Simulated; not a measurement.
La, 57 electrons, occupied as [Xe] 5d0.75 6s2 7s0.25 (fractional occupations, a model configuration).

All-electron calculation, Dirac Kohn-Sham, PBE, spin-unpolarised, spherical densities, finite nucleus; open shells fill j = l - 1/2 first; Fermi nuclear charge, rms radius 4.855 fm. Program: a radial shooting solver on a logarithmic mesh with Libxc functionals.

Energy parts (Ry):
part                       energy
total                 -16994.2124
kinetic                18185.1105
electron-nucleus      -41338.9853
Hartree                 6567.3226
exchange-correlation    -407.6601

Orbitals (lengths in bohr, moments of r in powers of bohr):
| orbital | occ. | eigenvalue (Ry) | <r^2> | <r^4> |
|---|---|---|---|---|
| 1s1/2 | 2 | -2845.628 | 0.0008538 | 1.918e-06 |
| 2s1/2 | 2 | -452.8984 | 0.01356 | 0.0003178 |
| 2p1/2 | 2 | -427.1500 | 0.009960 | 0.0002005 |
| 2p3/2 | 4 | -396.7864 | 0.01123 | 0.0002480 |
| 3s1/2 | 2 | -96.94342 | 0.09284 | 0.01308 |
| 3p1/2 | 2 | -86.08499 | 0.08769 | 0.01223 |
| 3p3/2 | 4 | -80.16705 | 0.09532 | 0.01437 |
| 3d3/2 | 4 | -61.14432 | 0.07846 | 0.01114 |
| 3d5/2 | 6 | -59.87828 | 0.08063 | 0.01171 |
| 4s1/2 | 2 | -19.65025 | 0.4829 | 0.3394 |
| 4p1/2 | 2 | -15.65432 | 0.5176 | 0.4010 |
| 4p3/2 | 4 | -14.39555 | 0.5595 | 0.4685 |
| 4d3/2 | 4 | -7.84439 | 0.6736 | 0.7396 |
| 4d5/2 | 6 | -7.62587 | 0.6906 | 0.7775 |
| 5s1/2 | 2 | -2.94631 | 2.719 | 10.86 |
| 5p1/2 | 2 | -1.86105 | 3.451 | 18.22 |
| 5p3/2 | 4 | -1.67587 | 3.774 | 21.88 |
| 6s1/2 | 2 | -0.32313 | 20.83 | 665.0 |
| 5d3/2 | 0.75 | -0.30738 | 9.816 | 185.0 |
| 5d5/2 | 0 | -0.29273 | 10.24 | 201.8 |
| 7s1/2 | 0.25 | -0.04480 | 192.8 | 54280 |

The highest occupied level is 7s1/2 at -0.610 eV. The configuration is held as typed, so some empty levels lie below it. The electron density at the nucleus is 3.517e+05 e/bohr^3. The density falls to 0.001 e/bohr^3 at r = 5.38 bohr. Summed over all electrons, <r^2> = 137.4 bohr^2, which gives a Langevin (diamagnetic) susceptibility term of -109 x 10^-6 cm^3/mol.

The calculation behind this needed 0.19 s of wall time on one thread (processor not recorded).
